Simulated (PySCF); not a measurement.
Isomers of C6H8ClFO.

All values: PBE0/pcSseg-1 (PySCF) at GFN2-xTB geometries, gas phase, one conformer each.

Problem. Rank by the highest IAO charge on any atom, highest value first.
A. `[CH2:1]=[CH:2][C@@H:3]([CH3:4])[C@H:5]([F:6])[C:7](=[O:8])[Cl:9]` with C1–C2–C3–C4 118°, C2–C3–C5–F6 173°, C3–C5–C7–O8 -96°
B. `[F:1][CH2:2][C@@H:3]1[CH:4]=[CH:5][C@H:6]([CH2:7][Cl:8])[O:9]1` with F1–C2–C3–C4 47°, C5–C6–C7–Cl8 70°
C. `[CH3:1][C@H:2]1[C@@H:3]([C:4](=[O:5])[Cl:6])[CH2:7][C@@H:8]1[F:9]` with C2–C3–C4–O5 90°, C1–C2–C3–C4 15°, C2–C3–C7–C8 -10°, C3–C7–C8–F9 127°, C1–C2–C8–C7 -132°
D. `F[C@@]12CC[C@@H](O1)[C@@H](Cl)C2`
E. `[CH2:1]=[CH:2][C@@H:3]([Cl:4])[C@@:5]([CH3:6])([F:7])[CH:8]=[O:9]` with C1–C2–C3–Cl4 118°, C2–C3–C5–C6 -175°, C3–C5–C8–O9 55°
F. `[CH3:1][CH:2]([CH3:3])/[CH:4]=[C:5](/[Cl:6])[C:7](=[O:8])[F:9]` with C1–C2–C4–C5 128°, C4–C5–C7–O8 4°

Solution. F (+0.599 e), D (+0.489 e), C (+0.365 e), A (+0.345 e), E (+0.264 e), B (+0.174 e).

Problem. Rank by the highest Hirshfeld charge on any atom, lowest value first.
A. `[CH3:1][CH:2]([CH3:3])/[CH:4]=[C:5](/[Cl:6])[C:7](=[O:8])[F:9]` with C1–C2–C4–C5 128°, C4–C5–C7–O8 4°
B. `[CH2:1]=[CH:2][C@@H:3]([Cl:4])[C@@:5]([CH3:6])([F:7])[CH:8]=[O:9]` with C1–C2–C3–Cl4 118°, C2–C3–C5–C6 -175°, C3–C5–C8–O9 55°
C. `F[C@@]12CC[C@@H](O1)[C@@H](Cl)C2`
D. `[CH3:1][CH:2]([CH3:3])/[C:4]([Cl:5])=[CH:6]/[C:7](=[O:8])[F:9]` with C1–C2–C4–Cl5 -62°, C4–C6–C7–O8 1°
E. `[F:1][CH2:2][C@@H:3]1[CH:4]=[CH:5][C@H:6]([CH2:7][Cl:8])[O:9]1` with F1–C2–C3–C4 47°, C5–C6–C7–Cl8 70°
F. `[CH3:1][C@@:2]1([C:3](=[O:4])[Cl:5])[CH2:6][C@@:7]1([CH3:8])[F:9]` with C1–C2–C3–O4 168°

Solution. E (+0.059 e), B (+0.133 e), C (+0.163 e), F (+0.181 e), D (+0.213 e), A (+0.226 e).

Problem. Rank by the lowest IAO charge on any atom, lowest value first.
A. `[F:1][CH2:2][C@@H:3]1[CH:4]=[CH:5][C@H:6]([CH2:7][Cl:8])[O:9]1` with F1–C2–C3–C4 47°, C5–C6–C7–Cl8 70°
B. `[CH3:1][C@@H:2]1[CH2:3][O:4][CH:5]=[C:6]([Cl:7])[C@H:8]1[F:9]` with C1–C2–C3–O4 -62°, C2–C3–O4–C5 -42°, C3–O4–C5–C6 10°, C5–C6–C8–F9 -101°
C. `[CH3:1][C@@:2]1([C:3](=[O:4])[Cl:5])[CH2:6][C@@:7]1([CH3:8])[F:9]` with C1–C2–C3–O4 168°
D. `[CH2:1]=[CH:2][CH2:3][C@@H:4]1[O:5][C@@:6]1([F:7])[CH2:8][Cl:9]` with C1–C2–C3–C4 118°, C2–C3–C4–O5 159°, O5–C6–C8–Cl9 140°

Solution. C (-0.444 e), B (-0.426 e), A (-0.406 e), D (-0.388 e).

All values together:

| SMILES | μ (D) | HOMO (eV) | LUMO (eV) | lowest IAO charge (e) | highest IAO charge (e) | lowest Hirshfeld charge (e) | highest Hirshfeld charge (e) |
| --- | --- | --- | --- | --- | --- | --- | --- |
| C=C[C@@H](Cl)[C@@](C)(F)C=O | 0.71 | -7.89 | -1.50 | -0.436 (C) | +0.264 (C) | -0.203 (O) | +0.133 (C) |
| C=C[C@@H](C)[C@H](F)C(=O)Cl | 2.65 | -7.97 | -1.38 | -0.419 (C) | +0.345 (C) | -0.194 (O) | +0.172 (C) |
| C=CC[C@](C)(F)C(=O)Cl | 2.37 | -7.89 | -1.26 | -0.432 (C) | +0.340 (C) | -0.195 (O) | +0.173 (C) |
| C=CC[C@@H]1O[C@@]1(F)CCl | 1.21 | -7.78 | 0.10 | -0.388 (O) | +0.457 (C) | -0.155 (O) | +0.137 (C) |
| C[C@@]1(C(=O)Cl)C[C@@]1(C)F | 1.94 | -8.32 | -1.21 | -0.444 (C) | +0.354 (C) | -0.196 (O) | +0.181 (C) |
| FC[C@@H]1C=C[C@H](CCl)O1 | 2.94 | -7.34 | -0.10 | -0.406 (O) | +0.174 (H) | -0.142 (O) | +0.059 (H) |
| CC(C)/C(Cl)=C/C(=O)F | 4.83 | -8.12 | -2.03 | -0.419 (C) | +0.594 (C) | -0.232 (O) | +0.213 (C) |
| CC(C)/C=C(/Cl)C(=O)F | 3.50 | -7.89 | -2.19 | -0.415 (C) | +0.599 (C) | -0.206 (O) | +0.226 (C) |
| F[C@@]12CC[C@@H](O1)[C@@H](Cl)C2 | 3.59 | -8.02 | 0.50 | -0.395 (O) | +0.489 (C) | -0.151 (O) | +0.163 (C) |
| CC1(C)C[C@]1(F)C(=O)Cl | 3.26 | -8.31 | -1.30 | -0.427 (C) | +0.337 (C) | -0.192 (O) | +0.168 (C) |
| C[C@@H]1COC=C(Cl)[C@H]1F | 2.74 | -6.78 | -0.09 | -0.426 (C) | +0.177 (H) | -0.124 (F) | +0.062 (H) |
| C[C@H]1[C@@H](C(=O)Cl)C[C@@H]1F | 1.54 | -8.66 | -1.24 | -0.430 (C) | +0.365 (C) | -0.192 (O) | +0.190 (C) |

Conformers: `[CH2:1]=[CH:2][C@@H:3]([Cl:4])[C@@:5]([CH3:6])([F:7])[CH:8]=[O:9]` with C1–C2–C3–Cl4 118°, C2–C3–C5–C6 -175°, C3–C5–C8–O9 55°; `[CH2:1]=[CH:2][C@@H:3]([CH3:4])[C@H:5]([F:6])[C:7](=[O:8])[Cl:9]` with C1–C2–C3–C4 118°, C2–C3–C5–F6 173°, C3–C5–C7–O8 -96°; `[CH2:1]=[CH:2][CH2:3][C@:4]([CH3:5])([F:6])[C:7](=[O:8])[Cl:9]` with C1–C2–C3–C4 115°, C2–C3–C4–C5 -178°, C3–C4–C7–O8 -71°; `[CH2:1]=[CH:2][CH2:3][C@@H:4]1[O:5][C@@:6]1([F:7])[CH2:8][Cl:9]` with C1–C2–C3–C4 118°, C2–C3–C4–O5 159°, O5–C6–C8–Cl9 140°; `[CH3:1][C@@:2]1([C:3](=[O:4])[Cl:5])[CH2:6][C@@:7]1([CH3:8])[F:9]` with C1–C2–C3–O4 168°; `[F:1][CH2:2][C@@H:3]1[CH:4]=[CH:5][C@H:6]([CH2:7][Cl:8])[O:9]1` with F1–C2–C3–C4 47°, C5–C6–C7–Cl8 70°; `[CH3:1][CH:2]([CH3:3])/[C:4]([Cl:5])=[CH:6]/[C:7](=[O:8])[F:9]` with C1–C2–C4–Cl5 -62°, C4–C6–C7–O8 1°; `[CH3:1][CH:2]([CH3:3])/[CH:4]=[C:5](/[Cl:6])[C:7](=[O:8])[F:9]` with C1–C2–C4–C5 128°, C4–C5–C7–O8 4°; `[CH3:1][C:2]1([CH3:3])[CH2:4][C@:5]1([F:6])[C:7](=[O:8])[Cl:9]` with C4–C5–C7–O8 -25°; `[CH3:1][C@@H:2]1[CH2:3][O:4][CH:5]=[C:6]([Cl:7])[C@H:8]1[F:9]` with C1–C2–C3–O4 -62°, C2–C3–O4–C5 -42°, C3–O4–C5–C6 10°, C5–C6–C8–F9 -101°; `[CH3:1][C@H:2]1[C@@H:3]([C:4](=[O:5])[Cl:6])[CH2:7][C@@H:8]1[F:9]` with C2–C3–C4–O5 90°, C1–C2–C3–C4 15°, C2–C3–C7–C8 -10°, C3–C7–C8–F9 127°, C1–C2–C8–C7 -132°.

Cost: 12 timed runs behind this (PBE0/pcSseg-1 NMR shielding; inputs of 17 atoms) took 25 s to 4.5 min of wall time each (median 48 s), on one thread of various AMD EPYC, Arm Neoverse and Intel Xeon processors (where recorded). Some hosts were shared with other jobs, which can slow a run.
